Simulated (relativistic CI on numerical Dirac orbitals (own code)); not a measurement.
Electric-dipole lines of Sg44+

Method of calculation: Dirac-Coulomb-Breit CI, separate exchange-only KLI orbitals for each configuration, a model potential for QED, unscaled Slater integrals (own radial code, finite nucleus).

Configurations in the expansion (outside the closed core [Kr]): 4d¹⁰4f¹⁴5s², 4d¹⁰4f¹⁴5s5p, 4d¹⁰4f¹⁴5s5d, 4d¹⁰4f¹⁴5s5f, 4d¹⁰4f¹⁴5s5g, 4d¹⁰4f¹⁴5p5d, 4d¹⁰4f¹³5s²5p, 4d¹⁰4f¹⁴5s6s, 4d¹⁰4f¹³5s²5d, 4d¹⁰4f¹⁴5p5g, 4d¹⁰4f¹⁴5d5f, 4d¹⁰4f¹⁴5s6p, 4d¹⁰4f¹³5s²5f, 4d¹⁰4f¹⁴5s6d, 4d⁹4f¹⁴5s²5p, 4d¹⁰4f¹³5s²6s, 4d¹⁰4f¹⁴5s6f, 4d¹⁰4f¹⁴5p², 4d¹⁰4f¹³5p³, 4d¹⁰4f¹⁴5d², 4d¹⁰4f¹³5p5d², 4d¹⁰4f¹⁴5f², 4d¹⁰4f¹³5p5f², 4d¹⁰4f¹⁴5p5f, 4d¹⁰4f¹³5p²5f, 4d¹⁰4f¹⁴5g², 4d¹⁰4f¹³5p5g², 4d¹⁰4f¹⁴5d5g, 4d¹⁰4f¹³5p5d5g. Double excitations out of closed p, d and f shells are left out; levels of such configurations are missing from the list, as are those of other unlisted configurations, and high levels can miss mixing partners. These lack a partner that the ground configuration has and come out too high: 4d¹⁰4f¹³5s²5d, 4d⁹4f¹⁴5s²5p, 4d¹⁰4f¹³5s²6s, 4d¹⁰4f¹³5s²5f.

```tsv
λ vac (nm)	Lower	Upper	A (s⁻¹)	gf	Branching (%)
2.2731	4d¹⁰4f¹³5s²5p ³G3 [12]	4d⁹4f¹⁴5s²5p ³F°2 [114]	6.43e+12	2.49e+00	91.4
2.5425	4d¹⁰4f¹⁴5s5p ³P°2 [5]	4d¹⁰4f¹⁴5s6s ³S1 [49]	5.32e+12	1.55e+00	62.2
2.5929	4d¹⁰4f¹³5s²5p ³D3 [9]	4d⁹4f¹⁴5s²5p ³P°2 [85]	5.39e+12	2.71e+00	96.3
2.5948	4d¹⁰4f¹³5s²5p ³G5 [23]	4d⁹4f¹⁴5s²5p ³F°4 [164]	4.39e+12	3.99e+00	88.5
2.5950	4d¹⁰4f¹³5s²5p ³G4 [10]	4d⁹4f¹⁴5s²5p ³F°3 [86]	4.47e+12	3.16e+00	90.1
3.5251	4d¹⁰4f¹³5s²5p ³D3 [9]	4d¹⁰4f¹³5s²5d ³G°4 [46]	1.43e+12	2.39e+00	40.9
3.5313	4d¹⁰4f¹³5s²5p ³G4 [10]	4d¹⁰4f¹³5s²5d ³G°4 [46]	1.98e+12	3.32e+00	56.7
3.5395	4d¹⁰4f¹³5s²5p ³D3 [9]	4d¹⁰4f¹³5s²5d ³F°3 [45]	2.49e+12	3.27e+00	75.7
3.5585	4d¹⁰4f¹³5s²5p ³G3 [12]	4d¹⁰4f¹³5s²5d ³H°4 [53]	3.37e+12	5.76e+00	97.7
3.5620	4d¹⁰4f¹³5s²5p ³G4 [10]	4d¹⁰4f¹³5s²5d ³H°5 [44]	3.38e+12	7.08e+00	97.9
3.5780	4d¹⁰4f¹⁴5s5p ³P°0 [2]	4d¹⁰4f¹⁴5s5d ³D1 [11]	2.19e+12	1.26e+00	64.7
3.5868	4d¹⁰4f¹³5s²5p ³D3 [9]	4d¹⁰4f¹³5s²5d ³P°2 [41]	2.91e+12	2.80e+00	97.7
3.5915	4d¹⁰4f¹⁴5p² ¹D2 [8]	4d¹⁰4f¹⁴5p5d ³F°3 [38]	2.51e+12	3.40e+00	46.5
3.6008	4d¹⁰4f¹⁴5s5p ³P°1 [3]	4d¹⁰4f¹⁴5s5d ³D2 [14]	1.51e+12	1.47e+00	98.4
3.6040	4d¹⁰4f¹⁴5p² ³P0 [4]	4d¹⁰4f¹⁴5p5d ³D°1 [18]	4.23e+12	2.47e+00	96.3
3.6269	4d¹⁰4f¹⁴5s5p ³P°1 [3]	4d¹⁰4f¹⁴5s5d ³D2 [13]	2.25e+12	2.22e+00	98.7
3.6450	4d¹⁰4f¹⁴5p5d ³F°3 [20]	4d¹⁰4f¹⁴5d² ¹G4 [89]	2.80e+12	5.02e+00	83.3
3.6718	4d¹⁰4f¹⁴5p5f ³G3 [39]	4d¹⁰4f¹⁴5d5f ³H°4 [168]	3.28e+12	5.97e+00	96.5
3.7129	4d¹⁰4f¹⁴5p5d ³D°1 [18]	4d¹⁰4f¹⁴5d² ³F2 [83]	3.17e+12	3.28e+00	50.7
4.1851	4d¹⁰4f¹⁴5s5p ³P°2 [5]	4d¹⁰4f¹⁴5p² ³P2 [21]	1.89e+12	2.48e+00	47.5
4.2304	4d¹⁰4f¹⁴5s5d ³D2 [13]	4d¹⁰4f¹⁴5p5d ³F°3 [38]	1.69e+12	3.17e+00	31.2
4.2307	4d¹⁰4f¹⁴5s² ¹S0 [1]	4d¹⁰4f¹⁴5s5p ¹P°1 [6]	2.71e+12	2.18e+00	100.0
4.2796	4d¹⁰4f¹⁴5s5p ³P°1 [3]	4d¹⁰4f¹⁴5p² ¹D2 [8]	1.29e+12	1.77e+00	95.0
4.3138	4d¹⁰4f¹⁴5s5f ³F°4 [33]	4d¹⁰4f¹⁴5p5f ³G5 [103]	1.79e+12	5.48e+00	62.0
4.3585	4d¹⁰4f¹⁴5s5d ³D3 [15]	4d¹⁰4f¹⁴5p5d ³F°4 [40]	2.03e+12	5.20e+00	99.9
4.3785	4d¹⁰4f¹⁴5s5p ¹P°1 [6]	4d¹⁰4f¹⁴5p² ³P2 [21]	2.08e+12	3.00e+00	52.5
5.6226	4d¹⁰4f¹⁴5p5d ³F°2 [17]	4d¹⁰4f¹⁴5p5f ³G3 [39]	1.17e+12	3.88e+00	91.5
5.6321	4d¹⁰4f¹⁴5s5d ³D1 [11]	4d¹⁰4f¹⁴5s5f ³F°2 [31]	1.15e+12	2.74e+00	83.2
5.6996	4d¹⁰4f¹³5s²5d ³H°5 [44]	4d¹⁰4f¹³5s²5f ³I6 [109]	1.24e+12	7.82e+00	95.9
5.7229	4d¹⁰4f¹⁴5p5d ³F°3 [38]	4d¹⁰4f¹⁴5p5f ³G4 [101]	1.67e+12	7.37e+00	48.0
6.2637	4d¹⁰4f¹⁴5p5d ³F°4 [40]	4d¹⁰4f¹⁴5p5f ³G5 [103]	1.09e+12	7.07e+00	38.0
6.3582	4d¹⁰4f¹⁴5s5d ³D3 [15]	4d¹⁰4f¹⁴5s5f ³F°4 [33]	8.68e+11	4.73e+00	99.8
6.3621	4d¹⁰4f¹⁴5p5d ³D°3 [50]	4d¹⁰4f¹⁴5p5f ¹G4 [107]	1.97e+12	1.07e+01	55.6
6.4230	4d¹⁰4f¹³5s²5d ³H°6 [57]	4d¹⁰4f¹³5s²5f ³I7 [116]	9.52e+11	8.83e+00	99.9
6.4418	4d¹⁰4f¹⁴5p² ³P2 [21]	4d¹⁰4f¹⁴5p5d ³D°3 [50]	1.44e+12	6.26e+00	42.2
6.4468	4d¹⁰4f¹⁴5s5d ¹D2 [16]	4d¹⁰4f¹⁴5s5f ¹F°3 [34]	8.89e+11	3.88e+00	88.1
6.4621	4d¹⁰4f¹⁴5p5f ¹G4 [107]	4d¹⁰4f¹⁴5d5f ¹H°5 [203]	2.49e+12	1.72e+01	73.8
6.4672	4d¹⁰4f¹⁴5p5d ³P°2 [19]	4d¹⁰4f¹⁴5p5f ³D3 [48]	8.42e+11	3.70e+00	85.8
6.4874	4d¹⁰4f¹⁴5p5d ³F°3 [20]	4d¹⁰4f¹⁴5p5f ³G4 [47]	7.19e+11	4.08e+00	91.5
6.5011	4d¹⁰4f¹³5s²5p ³G5 [23]	4d¹⁰4f¹³5s²5d ³H°6 [57]	8.24e+11	6.79e+00	100.0
6.5013	4d¹⁰4f¹³5s²5p ³G4 [28]	4d¹⁰4f¹³5s²5d ³H°5 [70]	8.23e+11	5.73e+00	99.9
6.5569	4d¹⁰4f¹⁴5s5p ³P°2 [5]	4d¹⁰4f¹⁴5s5d ³D3 [15]	7.87e+11	3.55e+00	100.0
6.6192	4d¹⁰4f¹⁴5p² ³P1 [7]	4d¹⁰4f¹⁴5p5d ³P°2 [19]	6.73e+11	2.21e+00	79.3
6.6575	4d¹⁰4f¹⁴5p² ¹D2 [8]	4d¹⁰4f¹⁴5p5d ³F°3 [20]	5.90e+11	2.75e+00	89.4
6.8084	4d¹⁰4f¹⁴5s5p ¹P°1 [6]	4d¹⁰4f¹⁴5s5d ¹D2 [16]	6.49e+11	2.26e+00	70.6
```

Terms are leading LS components. Brackets give the number of a level in order of energy, since labels repeat. The list gives strong lines, with weight on those to low levels, without lines whose two gauges differ by over a factor of 2.5, among the lowest 400 of 4545 levels, so that lines to higher ones, which can be the strongest, are missing. Levels whose partners in the same complex of configurations lie outside the list can be far off, and so can their lines. Rates are taken at the computed energies, electric ones in the length gauge.

At this charge energies of transitions that change n are usually good to better than 1 %, and those within a shell (Δn = 0) to a few per cent.

LS names give the leading component of a level, which can be under half, so a name can repeat, a term be missing and a line seem to break the LS rules.

Run time: the calculation behind this took 8.2 s of wall time on one thread of Arm Neoverse V1. The host was shared, so the time is rough.
